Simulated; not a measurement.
The uranium ion U+, 91 electrons, occupied as [Rn] 5f3 7s2.

Method: scalar-relativistic Kohn-Sham, PBE, spin-unpolarised, spherical densities, point nucleus; computed with a radial shooting solver on a logarithmic mesh with Libxc functionals.

Energy parts (hartree):
total: -27978.8642
kinetic: 32951.4409
electron-nucleus: -70845.3585
Hartree: 10386.6774
exchange-correlation: -471.6240

Orbitals (lengths in bohr, moments of r in powers of bohr; r(max) is where P^2 peaks):
orbital  occ.  eigenvalue (hartree)    r(max)
1s          2             -4267.269  0.008112
2s          2             -798.0847   0.04826
2p          6             -662.5899   0.04127
3s          2             -201.7040    0.1366
3p          6             -164.1125    0.1395
3d         10             -131.6255    0.1140
4s          2             -51.60507    0.3043
4p          6             -39.33292    0.3254
4d         10             -27.02067    0.3285
4f         14             -13.97030    0.2855
5s          2             -11.67377    0.6329
5p          6              -7.88610    0.7037
5d         10              -3.90919    0.7964
5f          3              -0.39212     1.061
6s          2              -2.03223     1.348
6p          6              -1.12256     1.610
7s          2              -0.36442     3.297

The highest occupied level is 7s at -9.916 eV. Summed over all electrons, <r^2> = 83.85 bohr^2, which gives a Langevin (diamagnetic) susceptibility term of -66.4 x 10^-6 cm^3/mol. For comparison, the ionisation energy in NIST's Atomic Spectra Database is 11.6 eV (measured). In exact Kohn-Sham theory the highest level is minus the ionisation energy, but local and semilocal functionals leave it too shallow, through self-interaction and a potential that decays too fast; potentials with the right tail come closer. The density falls to 0.001 e/bohr^3 at r = 4.97 bohr.

Beside tabulated values, note that spin-unpolarised runs miss the spin-polarisation part of the exchange energy of open shells, and scalar-relativistic runs lack spin-orbit coupling.

Timing: the run behind this needed 0.21 s of wall time on one thread (processor not recorded).
